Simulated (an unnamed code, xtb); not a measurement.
# C3H9BrSi2: 8 structures ranked

8 gas-phase structures of C3H9BrSi2, from a drawn sample of its isomers (lower ones may exist). Each was relaxed with GFN2-xTB; where two conformers were screened, the lower at r2SCAN-D4/def2-SVP is listed:

A. `[SiH3]C1(Br)C[SiH2]C1`, a singlet
B. `C[Si@]1(Br)CC[SiH2]1`, a singlet
C. `C=C[SiH2]C[SiH2]Br`, a singlet
D. `C=CC[SiH2][SiH2]Br`, a singlet
E. `Br[SiH2][SiH2]C1CC1`, a singlet
F. `[SiH3]C/C=C/[SiH2]Br`, a singlet
G. `[SiH3][Si]1(Br)CCC1`, a singlet
H. `Br[SiH2][SiH]1CCC1`, a singlet

Question: Which do you expect lowest at r2SCAN-D4/def2-SVP, and how would the others follow?

Answer: Calculated order at r2SCAN-D4/def2-SVP: B (0.0), G (10.5), C (11.8), H (16.9), F (17.9), D (18.9), E (23.3), A (46.8) kcal/mol. Less than 1 kcal/mol parts H and F; F and D, so the order within those pairs means little.

Energies above the lowest of each column, in kcal/mol; the last columns are at PBE-D3(BJ)/def2-SVP geometries and were run for some of them only (a dash: not run or not comparable):

```csv
structure,GFN2-xTB,HF/STO-3G,r2SCAN-D4/def2-SVP,PBE-D3(BJ)/def2-SVP,CCSD(T)/def2-SVP + ΔMP2/def2-TZVPP
B,11.2,0.0,0.0,0.0,0.0
G,5.1,4.7,10.5,8.8,9.7
C,11.0,28.7,11.8,15.2,–
H,2.9,8.9,16.9,13.9,14.5
F,0.0,34.3,17.9,20.3,–
D,8.5,34.8,18.9,18.6,–
E,3.8,28.8,23.3,–,–
A,27.7,48.0,46.8,–,–
```

CCSD(T)/def2-SVP + ΔMP2/def2-TZVPP puts B lowest of those it was run on; GFN2-xTB picks F. Flexible structures stand in one conformer each, not always the lowest. Frequencies (GFN2-xTB) were run for B, G, H alone. ΔMP2 is the change of the MP2 energy from the smaller to the larger basis.

Over these structures GFN2-xTB departs from r2SCAN-D4/def2-SVP by 8.4 kcal/mol on average once a common shift is removed. The r2SCAN-D4/def2-SVP energy: about 2.6 s on a shared host (unnamed code).

Hardware for the timed runs behind this: 4 threads of Arm Neoverse V1. The machines were shared with other jobs. The unnamed code was a development build.
